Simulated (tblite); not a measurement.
C₇H₁₀O₂Si.
SMILES with atom numbers: `[CH3:1][c:2]1[cH:3][c:4]([OH:5])[cH:6][c:7]([O:8][SiH3:9])[cH:10]1` (hydrogens: H11, H12, H13 on C1; H14 on C3; H15 on O5; H16 on C6; H17, H18, H19 on Si9; H20 on C10)

The geometry is computed with GFN2-xTB (gas phase).

Task: Give the optimised bond lengths and angles.

Result: 
| bond | length (Å) |
| --- | --- |
| C1–C2 | 1.499 |
| C2–C3 | 1.387 |
| C3–C4 | 1.388 |
| C4–O5 | 1.361 |
| C4–C6 | 1.389 |
| C6–C7 | 1.387 |
| C7–O8 | 1.349 |
| O8–Si9 | 1.623 |
| C7–C10 | 1.391 |
| C2–C10 | 1.386 |
| C1–H11, C1–H12, C1–H13 | 1.088 |
| C3–H14 | 1.078 |
| O5–H15 | 0.965 |
| C6–H16 | 1.081 |
| Si9–H17 | 1.453 |
| Si9–H18, Si9–H19 | 1.466 |
| C10–H20 | 1.079 |

Bonds in one row agree within 0.01 Å and their mean is given. A selection of angles:
| angle | degrees |
| --- | --- |
| C1–C2–C3 | 119.8 |
| C1–C2–C10 | 120.8 |
| C3–C2–C10 | 119.4 |
| C2–C3–C4 | 120.3 |
| C3–C4–O5 | 118.2 |
| C3–C4–C6 | 120.2 |
| O5–C4–C6 | 121.6 |
| C4–C6–C7 | 119.7 |
| C6–C7–O8 | 122.1 |
| C6–C7–C10 | 119.9 |
| O8–C7–C10 | 118.0 |
| C7–O8–Si9 | 134.3 |
| C2–C10–C7 | 120.5 |
| H15–O5–C4 | 109.7 |

Torsions: C6–C7–O8–Si9 -2° (synperiplanar); H15–O5–C4–C3 180° (antiperiplanar). The mirror-image conformer, all signs reversed, is as good.

The C–C distances run from 1.386 Å (C2–C10, aromatic) to 1.499 Å (C1–C2, drawn single), a spread of 0.113 Å. Of the pairs four or more bonds apart, Si9···H16 is among the closest relative to their van der Waals radii: 2.88 Å, 87 % of the sum of Bondi's values. Si9 (oxygen-bound silicon) is distorted tetrahedral (angles from 99.4° to 113.4°). O5 (phenol-type oxygen) is bent (angle 109.7°). The 10 heavy atoms lie in one plane (0.010 Å rms). The 6-membered ring C2–C3–C4–C6–C7–C10 has internal angles of 119.4° to 120.5° (sum 720°, against 720° for a flat polygon); it is planar, 0.00 Å rms from its mean plane, widest ring torsion 0°.

Point group: near Cs, missed by 0.31 Å at most; the miss may be what the optimiser left on a soft mode. GFN2-xTB frequencies show an imaginary mode (24i cm⁻¹), so the point is no minimum at that level. Torsions: C3–C4–O5–H 180°, C6–C7–O8–Si9 -2°. 2 starts were optimised and ended at 0.00 and 0.07 kcal/mol (GFN2-xTB); the lowest of these is shown.

Hardware: one thread, Arm Neoverse V1 (aarch64), no GPU, shared host with 32 logical CPUs at a one-minute load of 29. Cost: 0.75 s. This is the geometry optimisation.
